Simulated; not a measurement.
All-electron atom: neutral uranium in [Rn] 5f3 6d1 7s2. All-electron calculation, Dirac Kohn-Sham, BP86, spin-unpolarised, spherical densities, finite nucleus; open shells fill j = l - 1/2 first; Fermi nuclear charge, rms radius 5.8571 fm. Program: a radial shooting solver on a logarithmic mesh with Libxc functionals.

Spin-orbit splittings of the eigenvalues, e(l+1/2) - e(l-1/2), with zeta = 2 splitting/(2l+1) and mean radii in bohr:

shell  occ.  splitting (eV)  zeta (eV)  <r> j=l-1/2  <r> j=l+1/2
2p        6            3828       2552      0.04576      0.05599
3p        6           881.9      587.9       0.1382       0.1566
3d       10           179.0      71.59       0.1351       0.1405
4p        6           229.9      153.2       0.3183       0.3548
4d       10           42.29      16.92       0.3516       0.3626
4f       14           11.02      3.147       0.3521       0.3575
5p        6           54.33      36.22       0.6950       0.7741
5d       10           8.053      3.221       0.8684       0.8966
5f        3          0.8191     0.2340        1.491        1.551
6p        6           8.822      5.881        1.654        1.898
6d        1          0.4789     0.1915        3.185        3.410

The calculation behind this took 0.24 s (wall time) on one thread (processor not recorded).
